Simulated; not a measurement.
Values are calculated unless marked as measured or tabulated.
All-electron atom: Ce II in [Xe] 4f1 5d1.5 6d0.5 (fractional occupations, a model configuration).

Level of theory: scalar-relativistic Kohn-Sham, LDA (Slater exchange, VWN5 correlation), spin-polarised, spherical densities, finite nucleus; open shells are filled with parallel spins first (spin-orbit coupling, left out, can overturn this in heavy ions); Fermi nuclear charge, rms radius 4.8771 fm (a radial shooting solver on a logarithmic mesh with Libxc functionals).

Energy parts (hartree):
part                       energy
total                  -8853.1709
kinetic                 9380.2814
electron-nucleus      -21437.5526
Hartree                 3406.5988
exchange-correlation    -202.4984

Orbitals (lengths in bohr, moments of r in powers of bohr; <r^-3> diverges for s and p1/2):
orbital  occ.  eigenvalue (hartree)      <r>  <r^-3>      <r^4>
1s down     1             -1478.480  0.02459       -  1.780e-06
1s up       1             -1478.480  0.02459       -  1.780e-06
2s up       1             -236.9662   0.1053       -  0.0002938
2s down     1             -236.9643   0.1053       -  0.0002938
2p up       3             -212.3765  0.09240    7964  0.0002148
2p down     3             -212.3750  0.09240    7965  0.0002148
3s up       1             -51.19631   0.2791       -    0.01197
3s down     1             -51.18565   0.2790       -    0.01197
3p up       3             -43.37277   0.2770    1593    0.01250
3p down     3             -43.36213   0.2770    1593    0.01249
3d up       5             -32.22245   0.2538   218.5    0.01037
3d down     5             -32.21345   0.2537   218.6    0.01036
4s up       1             -10.54257   0.6377       -     0.3066
4s down     1             -10.51364   0.6377       -     0.3064
4p up       3              -7.98606   0.6753   345.5     0.4024
4p down     3              -7.95701   0.6752   345.5     0.4022
4d up       5              -4.30412   0.7448   38.87     0.6744
4d down     5              -4.27471   0.7446   38.88     0.6736
5s up       1              -1.74457    1.517       -      9.854
5s down     1              -1.71082    1.515       -      9.801
5p up       3              -1.10606    1.760   50.68      18.86
5p down     3              -1.07070    1.757   50.94      18.77
4f up       1              -0.45285    1.099   4.257      7.213
4f down     0              -0.42114    1.096   4.277      7.148
5d up     1.5              -0.35467    2.690   2.767      126.8
5d down     0              -0.31871    2.729   2.726      139.8
6d up     0.5              -0.11367    8.076  0.3164       7533
6d down     0              -0.10265    8.486  0.2848       9244

The highest occupied level is 6d up at -3.093 eV. The configuration is held as typed, so some empty levels lie below it. Spin moment in Bohr magnetons: 3. The electron density at the nucleus is 3.961e+05 e/bohr^3 (large components only).

The calculation behind this took 0.25 s (wall time) on one thread (processor not recorded).
